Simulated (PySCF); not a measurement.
Isomers of C6H8O.

All values: PBE0/def2-SVPD (PySCF) at GFN2-xTB geometries, gas phase, one conformer each. Core orbitals are frozen in the response; Δα² is half the sum of the squared differences of the principal polarisabilities.

(1) Rank by dipole moment, highest first.
A. `[OH:1][C@@H:2]1[C@H:3]2[CH:4]=[CH:5][CH2:6][C@@H:7]12` with H–O1–C2–C3 40°
B. `CC1=CCCC1=O`
C. `[CH3:1][O:2][C:3]1=[CH:4][CH:5]=[CH:6][CH2:7]1` with C1–O2–C3–C4 0°
D. `[CH2:1]=[CH:2]/[CH:3]=[C:4](\[CH3:5])[CH:6]=[O:7]` with C1–C2–C3–C4 180°, C3–C4–C6–O7 0°
E. `[O:1]=[CH:2]/[CH:3]=[CH:4]\[CH:5]1[CH2:6][CH2:7]1` with O1–C2–C3–C4 0°, C3–C4–C5–C6 -146°
F. `[OH:1][C@@:2]12[C@H:3]3[CH2:4][C@@H:5]1[C@@H:6]2[CH2:7]3` with H–O1–C2–C3 76°

(2) Rank by mean static polarisability, lowest first.
A. `[CH2:1]=[C:2]([C:3]#[C:4][CH3:5])[CH2:6][OH:7]` with C1–C2–C6–O7 -12°, C2–C6–O7–H -57°
B. `[OH:1][C@@H:2]1[C@H:3]2[CH:4]=[CH:5][CH2:6][C@@H:7]12` with H–O1–C2–C3 40°
C. `[OH:1][C@@:2]12[C@H:3]3[CH2:4][C@@H:5]1[C@@H:6]2[CH2:7]3` with H–O1–C2–C3 76°
D. `[CH2:1]=[CH:2]/[CH:3]=[C:4](\[CH3:5])[CH:6]=[O:7]` with C1–C2–C3–C4 180°, C3–C4–C6–O7 0°
E. 3-methyl-2-cyclopenten-1-one (`CC1=CC(=O)CC1`)
F. `[CH2:1]=[C:2]1[CH:3]=[C:4]1[O:5][CH2:6][CH3:7]` with C3–C4–O5–C6 177°, C4–O5–C6–C7 159°

Results:

(1) B (3.65 D), D (3.44 D), E (2.94 D), A (1.65 D), F (1.36 D), C (0.99 D).

(2) C (9.71 Å³), B (10.17 Å³), E (10.80 Å³), F (11.33 Å³), A (11.96 Å³), D (12.72 Å³).

All values together:

```csv
SMILES,μ (D),HOMO (eV),LUMO (eV),α (Å³),Δα (Å³)
O[C@@H]1[C@H]2C=CC[C@@H]12,1.65,-6.42,0.30,10.17,3.06
O=C/C=C\C1CC1,2.94,-7.21,-1.83,11.50,7.00
C=C1C=C1OCC,2.14,-5.67,0.25,11.33,5.28
C=CCC(=O)C=C,2.78,-7.21,-1.87,11.30,5.05
CC1=CC(=O)CC1,4.64,-7.00,-1.20,10.80,5.82
COC1=CC=CC1,0.99,-5.71,-0.18,10.83,5.12
O[C@@]12[C@H]3C[C@@H]1[C@@H]2C3,1.36,-6.80,0.51,9.71,0.75
CCc1ccco1,0.63,-6.30,0.34,10.64,4.65
C=C(C#CC)CO,2.15,-6.80,-0.63,11.96,8.32
C=C/C=C(\C)C=O,3.44,-7.02,-2.31,12.72,10.82
CC1=CCCC1=O,3.65,-7.10,-1.27,10.60,4.87
```

Conformers: `[OH:1][C@@H:2]1[C@H:3]2[CH:4]=[CH:5][CH2:6][C@@H:7]12` with H–O1–C2–C3 40°; `[O:1]=[CH:2]/[CH:3]=[CH:4]\[CH:5]1[CH2:6][CH2:7]1` with O1–C2–C3–C4 0°, C3–C4–C5–C6 -146°; `[CH2:1]=[C:2]1[CH:3]=[C:4]1[O:5][CH2:6][CH3:7]` with C3–C4–O5–C6 177°, C4–O5–C6–C7 159°; `[CH2:1]=[CH:2][CH2:3][C:4](=[O:5])[CH:6]=[CH2:7]` with C1–C2–C3–C4 113°, C2–C3–C4–O5 113°, C3–C4–C6–C7 -178°; `[CH3:1][O:2][C:3]1=[CH:4][CH:5]=[CH:6][CH2:7]1` with C1–O2–C3–C4 0°; `[OH:1][C@@:2]12[C@H:3]3[CH2:4][C@@H:5]1[C@@H:6]2[CH2:7]3` with H–O1–C2–C3 76°; `[CH3:1][CH2:2][c:3]1[cH:4][cH:5][cH:6][o:7]1` with C1–C2–C3–C4 -95°; `[CH2:1]=[C:2]([C:3]#[C:4][CH3:5])[CH2:6][OH:7]` with C1–C2–C6–O7 -12°, C2–C6–O7–H -57°; `[CH2:1]=[CH:2]/[CH:3]=[C:4](\[CH3:5])[CH:6]=[O:7]` with C1–C2–C3–C4 180°, C3–C4–C6–O7 0°.

Time and hardware: 11 timed runs behind this (TDDFT PBE0/def2-SVPD; inputs of 15 atoms) took 21 to 52 s of wall time each (median 29 s), on one thread of various Arm Neoverse and Intel Xeon processors (where recorded). Some hosts were shared with other jobs, which can slow a run.
